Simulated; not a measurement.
Calculated with an electronic-structure code (gas phase, PBE0-D4/def2-TZVP geometries, no zero-point term in ΔE). CCSD(T)/CBS adds triple-zeta CCSD(T) − MP2 to the extrapolated MP2 energy (def2 sets, frozen cores). This one scheme is used for every species. DFT in def2-TZVPP. One conformer a species, not always the lowest.

`CBCCF` → `CBC` + `[CH]F`  (formal loss of a carbene)

| level | ΔE (kJ/mol) |
| --- | --- |
| PBE-D4 | 383.1 |
| ωB97X-V | 375.1 |
| CCSD(T)/def2-TZVPP | 363.1 |
| MP2/CBS(def2) | 396.4 |

Problem. What does CCSD(T)/CBS give? (Best estimate.)

Solution. Computed: +369.4 kJ/mol. The listed levels differ from it by 13.7, 5.7, -6.3, 27.0 kJ/mol.

Largest T1 diagnostic among the species: 0.018.

From PBE to PBE0 (25 % exact exchange), in def2-TZVPP and without D4, ΔE moves by +10.3 kJ/mol. In def2-TZVPP, CCSD(T) changes the Hartree–Fock value by +38.3 kJ/mol (the triples alone add +2.2 kJ/mol) and MP2 changes it by +65.3 kJ/mol.

CCSD(T)/CBS has its own doubt, a few kJ/mol and more with outer-core shells, so smaller differences from it don't rank the levels.

Wall-clock times of runs on species here (3 to 13 atoms): PBE0-D4/def2-TZVPP single point (3 runs), 0.71 to 3 s each on 2 to 4 threads; PBE0-D4/def2-TZVP vibrational analysis (2 runs), 5.5 to 88 s each on 2 threads. The processor was Intel Xeon at 2.8 GHz (where recorded). Some hosts were shared, so the times are rough. The program was a development build.
